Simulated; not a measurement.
The numbers below are computed, except where a source is named.
All-electron atom: Yb in [Xe] 4f14 6s2. Code: a radial shooting solver on a logarithmic mesh with Libxc functionals. Model: non-relativistic Kohn-Sham, TPSS, spin-polarised, spherical densities, point nucleus; meta-GGA in the generalised Kohn-Sham scheme; relativity is left out, which matters for an element this heavy.

Unscreened Slater integrals over Kohn-Sham orbitals (eV). They are taken over the spin-up orbitals.

integral     value
F0(6s,6s)   5.7091
F0(6s,4f)   7.4937
G3(6s,4f)  0.17333
F0(6s,5p)   7.2240
G1(6s,5p)  0.39686
F0(4f,4f)   34.430
F2(4f,4f)   16.040
F4(4f,4f)   10.005
F6(4f,4f)   7.1824
F0(4f,5p)   19.902
F2(4f,5p)   6.2684
G2(4f,5p)   3.1230
G4(4f,5p)   2.4027
F0(5p,5p)   16.322
F2(5p,5p)   8.7539

Timing: the calculation behind this took 0.47 s (wall time) on one thread of Intel Xeon Platinum 8259CL. The host was shared, so the time is rough.
